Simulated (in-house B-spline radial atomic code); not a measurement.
Inner levels of seaborgium as electrons are removed. A shift is the extra binding of the orbital against the neutral atom ([Rn] 5f14 6d4 7s2). The density at the nucleus is averaged over the nuclear charge. Computed with a radial B-spline atomic code at the basis-set limit: Dirac-Hartree-Fock, average of the configuration, finite nuclei.

```tsv
ion	configuration	shift of 3d5/2 (eV)	shift of 3p1/2 (eV)	shift of 2p1/2 (eV)	radius of 3d5/2 (bohr)	radius of 3p1/2 (bohr)	radius of 2p1/2 (bohr)	Σ<r²> (bohr²)	change of density at nucleus (bohr⁻³)
Sg73+	[Ar] 3d10 4s2 4p3	4717.66	4754.97	4994.33	0.1149	0.10753	0.035222	0.62655	-5606.4
Sg74+	[Ar] 3d10 4s2 4p2	4838.45	4876.06	5135.14	0.11476	0.10745	0.035215	0.55605	-8290.2
Sg75+	[Ar] 3d10 4s2 4p1	?	?	?	?	?	?	?	?
Sg76+	[Ar] 3d10 4s2	5082.15	5120.4	5419.78	0.11446	0.10729	0.0352	0.41788	-13854.8
Sg77+	[Ar] 3d10 4s1	5209.61	5249.07	5568.47	0.11429	0.1072	0.035191	0.35737	-127260
Sg78+	[Ar] 3d10	?	?	?	?	?	?	?	?
Sg79+	[Ar] 3d9	?	?	?	?	?	?	?	?
Sg80+	[Ar] 3d8	5749.79	5784.45	6241.34	0.11294	0.1064	0.035149	0.26405	-227684
Sg81+	[Ar] 3d7	5958.22	5989.62	6506.46	0.11235	0.10605	0.035132	0.24779	-220158
Sg82+	[Ar] 3d6	6168.23	6196.22	6773.92	0.11177	0.1057	0.035115	0.23185	-212528
Sg83+	[Ar] 3d5	6379.85	6404.26	7043.73	0.1112	0.10535	0.035097	0.21624	-204794
Sg84+	[Ar] 3d4	6593.06	6613.74	7315.88	0.11063	0.105	0.035079	0.20094	-196954
```

Task: Fill in the row of Sg75+.

Result: shift of 3d5/2 (eV): 4959.94; shift of 3p1/2 (eV): 4997.87; shift of 2p1/2 (eV): 5276.95; radius of 3d5/2 (bohr): 0.11461; radius of 3p1/2 (bohr): 0.10737; radius of 2p1/2 (bohr): 0.035207; Σ<r²> (bohr²): 0.4865; change of density at nucleus (bohr⁻³): -11039.3.

Task: Fill in the row of Sg78+.

Result: shift of 3d5/2 (eV): 5337.74; shift of 3p1/2 (eV): 5378.42; shift of 2p1/2 (eV): 5718.12; radius of 3d5/2 (bohr): 0.11413; radius of 3p1/2 (bohr): 0.1071; radius of 2p1/2 (bohr): 0.035181; Σ<r²> (bohr²): 0.29758; change of density at nucleus (bohr⁻³): -242422.

Task: Fill in the row of Sg79+.

Result: shift of 3d5/2 (eV): 5542.97; shift of 3p1/2 (eV): 5580.71; shift of 2p1/2 (eV): 5978.56; radius of 3d5/2 (bohr): 0.11353; radius of 3p1/2 (bohr): 0.10675; radius of 2p1/2 (bohr): 0.035165; Σ<r²> (bohr²): 0.28064; change of density at nucleus (bohr⁻³): -235105.

Run times: 13 timed runs behind this took 0.37 to 2.9 s of wall time each (median 0.48 s), on one thread (processor not recorded).
